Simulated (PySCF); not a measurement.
Yb(NC)3 at several levels of theory

Computed with PySCF 2.14.0 (density fitting, no spin-orbit coupling) at the geometry relaxed with PBE0:

```xyz
7
Yb(NC)3 (singlet in the valence; each metal's 4f electrons, 13 of them, lie in its core potential, out of spins and levels)
Yb    0.0000    0.0000    0.0000
N     2.1500    0.0000    0.0000
C     3.3370    0.0000    0.0000
N    -1.0750    1.8620    0.0000
C    -1.6685    2.8899    0.0000
N    -1.0750   -1.8620    0.0000
C    -1.6685   -2.8899    0.0000
```

| level | basis | state | HOMO (eV) | gap (eV) | charge on Yb1 (e) | population of f-type functions on Yb1 (polarisation alone where 4f lies in the core) | dipole about the centre of mass (D) | largest force component (eV/Å) |
| --- | --- | --- | --- | --- | --- | --- | --- | --- |
| PBE0 | Yb lcecp-1-SVP with ECP59, N def2-SVP, C def2-SVP | singlet | -8.85 | 5.37 | 1.36 | 0.04 | 0.00 | 0.01 |
| revPBE | the same | singlet | -7.19 | 2.97 | 1.21 | 0.04 | 0.00 | 1.60 |

In the lcecp rows the 4f levels are missing from HOMO and gap, and the state counts the valence alone.

Charges are Mulliken's, which hang on the basis. The relaxation used the grid (50, 194), these runs (75, 302) or, all-electron (x2c bases, spin-free X2C Hamiltonian), (99, 590).

What does CAM-B3LYP with Yb lcecp-1-SVP with ECP59, N def2-SVP, C def2-SVP give here?

state singlet, HOMO (eV) -10.37, gap (eV) 7.69, charge on Yb1 (e) 1.29, population of f-type functions on Yb1 (polarisation alone where 4f lies in the core) 0.04, dipole about the centre of mass (D) 0.00, largest force component (eV/Å) 0.53. Time: 28 s on 2 threads of Intel(R) Xeon(R) Processor @ 2.50GHz (Skylake/Cascade Lake) (shared host), from an already converged density.

In the first row's basis the gap widens with exact exchange: 3.0 eV for revPBE (none); 5.4 eV for PBE0 (a fixed share); 7.7 eV for CAM-B3LYP (rising or full at long range).

An lcecp potential fixes the number of 4f electrons, so in runs with it no electron can move into or out of that shell.
